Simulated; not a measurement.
An input meant for SiBrH3 (SiH₃Br) (charge 0, singlet).

```yaml
crystal:
  periodic: [false, false, false]
  atoms:
    - {symbol: Si, position_ang: [-0.002292, 0.003612, -0.363238]}
    - {symbol: Br, position_ang: [0.028441, -0.045516, 4.553337]}
    - {symbol: H, position_ang: [3.104897, 0.024871, -1.416150]}
    - {symbol: H, position_ang: [-1.574796, 2.704896, -1.360014]}
    - {symbol: H, position_ang: [-1.556250, -2.687886, -1.413958]}
basis:
  gaussian: {orbitals: def2-SVP}
hamiltonian: {xc: {name: r2SCAN0}, dispersion: d4}
scf: {lower_state_search: full}
```

```sh
$ dft run in.yaml --threads 4 --pin off --events-out ev --progress --plain --max-ram 3916MiB
```

Shortened log:

```
Functional definition: r2SCAN0
635 factors; integrals over basis functions are off by at most 1.2e-4 eV
mean field evaluation 1: about -77937.9632 eV, gradient 2.4e1 eV
mean field evaluation 2: about -77937.9654 eV, gradient 2.4e1 eV
mean field evaluation 4: about -77902.0544 eV, gradient 7.7e1 eV
mean field evaluation 8: about -77944.4890 eV, gradient 7.4e-1 eV
mean field evaluation 16: about -77944.5074 eV, gradient 2.5e-5 eV
mean field evaluation 32: about -77944.5058 eV, gradient 1.8e-1 eV
mean field evaluation 64: about -77944.3004 eV, gradient 1.9e-1 eV
mean field evaluation 96: about -77879.1290 eV, gradient 4.7e1 eV
mean field -77944.50739136 eV, -2864.4078139477 hartree, gradient 5.0e-6 eV, S^2 0.000000; 5 other end points of the search recorded, 0 dependent functions left out
reference -77944.50740100 eV, -2864.4078143021 hartree; 26, 26 occupied and 39, 39 virtual orbitals, 635 factors
Total energy: -77944.52675335 eV, -2864.4085254877 hartree
```

In this input the geometry is stretched to more than twice its size. The calculation finished and met its thresholds. The result belongs to that input, not to the species as meant.

The run behind this (5 atoms in its input) took 2.9 s of wall time on 4 threads of Arm Neoverse V2. The host was shared, and the program was a development build.
